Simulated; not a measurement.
Species: Cu. Configuration: [Ar] 3d10 4s1.

Calculated with a radial shooting solver on a logarithmic mesh with Libxc functionals: scalar-relativistic Kohn-Sham, BLYP, spin-unpolarised, spherical densities, finite nucleus; Fermi nuclear charge, rms radius 3.8823 fm.

Energy parts (eV):
| part | energy |
|---|---|
| total | -45040.335 |
| kinetic | 45712.337 |
| electron-nucleus | -108437.451 |
| Hartree | 19532.151 |
| exchange-correlation | -1847.371 |

Orbitals (lengths in bohr, moments of r in powers of bohr; r(max) is where P^2 peaks; r(90%) holds 90 % of the orbital's charge):
orbital  occ.  eigenvalue (eV)  r(90%)   r(max)     <r^2>
1s          2        -8853.735  0.0931  0.03411  0.003656
2s          2        -1062.692   0.364   0.1966   0.06529
2p          6        -917.4396   0.338   0.1581   0.05227
3s          2        -114.4960    1.07   0.6130    0.5864
3p          6         -72.0216    1.16   0.6189    0.6651
3d         10          -5.0085    1.92   0.6011     1.585
4s          1          -4.6509    4.59    2.263     10.16

The highest occupied level is 4s at -4.651 eV. The density falls to 0.001 e/bohr^3 at r = 4.10 bohr. Summed over all electrons, <r^2> = 31.63 bohr^2, which gives a Langevin (diamagnetic) susceptibility term of -25 x 10^-6 cm^3/mol.

Run on one thread of a shared host, so times are rough (Arm Neoverse N1): 0.17 s of CPU time, 0.17 s wall, 22 iterations on 2437 mesh points.
